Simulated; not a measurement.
Program: an electronic-structure code.

Input:

```yaml
crystal:
  periodic: [false, false, false]
  atoms:
    - { symbol: C, position_ang: [-0.77663, -0.305992, 1.575611] }
    - { symbol: C, position_ang: [-0.237168, -0.538143, 0.172609] }
    - { symbol: "N", position_ang: [1.118355, -1.055314, 0.217929] }
    - { symbol: Ge, position_ang: [-0.141544, 1.129907, -0.853937] }
    - { symbol: O, position_ang: [0.772543, 0.607996, -2.306016] }
    - { symbol: H, position_ang: [-0.123949, 0.378033, 2.140214] }
    - { symbol: H, position_ang: [-0.820315, -1.254748, 2.138341] }
    - { symbol: H, position_ang: [-1.796956, 0.10894, 1.560636] }
    - { symbol: H, position_ang: [-0.953445, -1.191808, -0.373555] }
    - { symbol: H, position_ang: [1.489576, -1.150972, -0.726445] }
    - { symbol: H, position_ang: [1.138136, -1.980241, 0.64682] }
    - { symbol: H, position_ang: [0.646192, 2.237024, -0.118312] }
    - { symbol: H, position_ang: [-1.534235, 1.655535, -1.275833] }
    - { symbol: H, position_ang: [1.20654, 1.330684, -2.769261] }
basis:
  gaussian: { orbitals: def2-SVP }
hamiltonian:
  xc: pbe0
neb:
  order_check: false
  images: 7
  f_tol: 0.05
  max_iterations: 8
  optimiser: lbfgs
  climbing: true
  final_atoms:
    - { symbol: C, position_ang: [-0.30336213, -0.14556433, 1.53259814] }
    - { symbol: C, position_ang: [-0.4301108, -0.49027361, 0.05692717] }
    - { symbol: "N", position_ang: [0.76937179, -1.20419584, -0.38296487] }
    - { symbol: Ge, position_ang: [-0.42413254, 1.17298098, -1.02948199] }
    - { symbol: O, position_ang: [1.31999064, 1.52294252, -1.10808727] }
    - { symbol: H, position_ang: [0.59124513, 0.47108074, 1.71525532] }
    - { symbol: H, position_ang: [-0.21033503, -1.05932543, 2.14664066] }
    - { symbol: H, position_ang: [-1.1816812, 0.40825808, 1.89545409] }
    - { symbol: H, position_ang: [-1.36580526, -1.0629074, -0.10031114] }
    - { symbol: H, position_ang: [0.62526081, -1.64427677, -1.29049313] }
    - { symbol: H, position_ang: [1.00507542, -1.95374684, 0.26799157] }
    - { symbol: H, position_ang: [-1.14184541, 2.35548499, -0.35277203] }
    - { symbol: H, position_ang: [-0.99493277, 0.93151724, -2.44786492] }
    - { symbol: H, position_ang: [1.72836134, 0.66892667, -0.87409062] }
  initial_path:
    images:
      - { positions_ang: [[-0.77663, -0.305992, 1.575611], [-0.237168, -0.538143, 0.172609], [1.118355, -1.055314, 0.217929], [-0.141544, 1.129907, -0.853937], [0.772543, 0.607996, -2.306016], [-0.123949, 0.378033, 2.140214], [-0.820315, -1.254748, 2.138341], [-1.796956, 0.10894, 1.560636], [-0.953445, -1.191808, -0.373555], [1.489576, -1.150972, -0.726445], [1.138136, -1.980241, 0.64682], [0.646192, 2.237024, -0.118312], [-1.534235, 1.655535, -1.275833], [1.20654, 1.330684, -2.769261]] }
      - { positions_ang: [[-0.70745721, -0.29776072, 1.58503633], [-0.25141919, -0.52028774, 0.1620534], [1.07600663, -1.07861263, 0.14813439], [-0.15276288, 1.15993787, -0.85073652], [0.9168557, 0.79597139, -2.15851118], [-0.02439915, 0.38408533, 2.11861106], [-0.75850609, -1.23943467, 2.14124147], [-1.71623306, 0.16212044, 1.60464029], [-0.98970462, -1.15960385, -0.34273653], [1.39678039, -1.19553537, -0.8099564], [1.08207968, -2.00884839, 0.58831487], [0.37700966, 2.28216194, -0.0586084], [-1.50493984, 1.54662594, -1.449471], [1.24378996, 1.14008147, -2.64921078]] }
      - { positions_ang: [[-0.63828442, -0.28952944, 1.59446165], [-0.26567037, -0.50243249, 0.15149779], [1.03365827, -1.10191127, 0.07833979], [-0.16398176, 1.18996873, -0.84753604], [1.06116839, 0.98394677, -2.01100636], [0.07515071, 0.39013767, 2.09700812], [-0.69669718, -1.22412135, 2.14414193], [-1.63551011, 0.21530089, 1.64864458], [-1.02596424, -1.12739971, -0.31191806], [1.30398479, -1.24009873, -0.89346781], [1.02602337, -2.03745578, 0.52980974], [0.10782732, 2.32729987, 0.00109521], [-1.47564468, 1.43771689, -1.62310899], [1.28103992, 0.94947894, -2.52916057]] }
      - { positions_ang: [[-0.56911164, -0.28129816, 1.60388698], [-0.27992156, -0.48457723, 0.14094219], [0.9913099, -1.1252099, 0.00854518], [-0.17520064, 1.2199996, -0.84433556], [1.20548109, 1.17192216, -1.86350153], [0.17470056, 0.39619, 2.07540519], [-0.63488827, -1.20880802, 2.1470424], [-1.55478717, 0.26848133, 1.69264887], [-1.06222386, -1.09519556, -0.28109959], [1.21118918, -1.2846621, -0.97697921], [0.96996705, -2.06606317, 0.47130461], [-0.16135502, 2.37243781, 0.06079881], [-1.44634952, 1.32880783, -1.79674699], [1.31828988, 0.7588764, -2.40911035]] }
      - { positions_ang: [[-0.49993885, -0.27306688, 1.6133123], [-0.29417274, -0.46672198, 0.13038658], [0.94896154, -1.14850853, -0.06124942], [-0.18641952, 1.25003047, -0.84113507], [1.34979379, 1.35989754, -1.71599671], [0.27425042, 0.40224233, 2.05380225], [-0.57307936, -1.19349469, 2.14994286], [-1.47406423, 0.32166178, 1.73665316], [-1.09848348, -1.06299142, -0.25028112], [1.11839358, -1.32922547, -1.06049061], [0.91391074, -2.09467055, 0.41279947], [-0.43053736, 2.41757575, 0.12050242], [-1.41705436, 1.21989878, -1.97038498], [1.35553985, 0.56827387, -2.28906013]] }
      - { positions_ang: [[-0.45079467, -0.24119124, 1.59313376], [-0.32815725, -0.47260989, 0.11202173], [0.9040641, -1.16243036, -0.14167828], [-0.24584778, 1.23076809, -0.8882218], [1.342343, 1.40065879, -1.56401935], [0.3534991, 0.41945193, 1.96916552], [-0.48239327, -1.15995238, 2.14911731], [-1.40096847, 0.34331085, 1.7763534], [-1.16531393, -1.06297041, -0.21278862], [0.99511038, -1.40798829, -1.11799124], [0.93670191, -2.05943963, 0.3765975], [-0.60836437, 2.40205306, 0.00218381], [-1.31152397, 1.14780339, -2.08975497], [1.44874522, 0.59343707, -1.93531775]] }
      - { positions_ang: [[-0.40165049, -0.20931561, 1.57295522], [-0.36214177, -0.4784978, 0.09365688], [0.85916666, -1.17635218, -0.22210715], [-0.30527603, 1.21150572, -0.93530853], [1.33489221, 1.44142003, -1.41204199], [0.43274778, 0.43666154, 1.88452878], [-0.39170719, -1.12641006, 2.14829176], [-1.32787271, 0.36495993, 1.81605363], [-1.23214437, -1.06294941, -0.17529613], [0.87182719, -1.48675112, -1.17549187], [0.95949308, -2.0242087, 0.34039552], [-0.78619138, 2.38653037, -0.11613481], [-1.20599357, 1.07570801, -2.20912495], [1.54195059, 0.61860027, -1.58157537]] }
      - { positions_ang: [[-0.35250631, -0.17743997, 1.55277668], [-0.39612628, -0.4843857, 0.07529202], [0.81426923, -1.19027401, -0.30253601], [-0.36470429, 1.19224335, -0.98239526], [1.32744142, 1.48218127, -1.26006463], [0.51199645, 0.45387114, 1.79989205], [-0.30102111, -1.09286774, 2.14746621], [-1.25477695, 0.386609, 1.85575386], [-1.29897481, -1.0629284, -0.13780363], [0.748544, -1.56551394, -1.2329925], [0.98228425, -1.98897777, 0.30419355], [-0.9640184, 2.37100768, -0.23445342], [-1.10046317, 1.00361262, -2.32849494], [1.63515597, 0.64376347, -1.22783299]] }
      - { positions_ang: [[-0.30336213, -0.14556433, 1.53259814], [-0.4301108, -0.49027361, 0.05692717], [0.76937179, -1.20419584, -0.38296487], [-0.42413254, 1.17298098, -1.02948199], [1.31999064, 1.52294252, -1.10808727], [0.59124513, 0.47108074, 1.71525532], [-0.21033503, -1.05932543, 2.14664066], [-1.1816812, 0.40825808, 1.89545409], [-1.36580526, -1.0629074, -0.10031114], [0.62526081, -1.64427677, -1.29049313], [1.00507542, -1.95374684, 0.26799157], [-1.14184541, 2.35548499, -0.35277203], [-0.99493277, 0.93151724, -2.44786492], [1.72836134, 0.66892667, -0.87409062]] }
  n_images: 5
```

Launched with:

```bash
$ dft run input.yaml --threads 2 --pin off --max-ram 3072MiB --backend cpu --events-out ev --progress --plain --runs-dir out
```

Does this input run?

The input was rejected before any iteration.

```
Error: YAML parse error: error: line 55 column 3: unknown field `n_images`, expected one of images, spring, climbing, order_check, relax_end_points, f_tol, exx_force_gate, max_iterations, max_displacement, density_extrapolation, optimiser, initial_path, freeze_fraction, magnetization_jump, magnetization_bend, levels_near_fermi, parallel_images, constraints, final_atoms
  --> <input>:55:3
   |
53 |       - { positions_ang: [[-0.35250631, -0.17743997, 1.55277668], […
54 |       - { positions_ang: [[-0.30336213, -0.14556433, 1.53259814], […
55 |   n_images: 5
   |   ^ unknown field `n_images`, expected one of images, spring, climbing, order_check, relax_end_points, f_tol, exx_force_gate, max_iterations, max_displacement, density_extrapolation, optimiser, initial_path, freeze_fraction, magnetization_jump, magnetization_bend, levels_near_fermi, parallel_images, constraints, final_atoms
```

The PBE0/def2-SVP path search behind this (14 atoms in its input) lasted 0.03 s of wall time on 2 threads of Arm Neoverse V1. The host was shared, so the time is rough. The program was a development build.
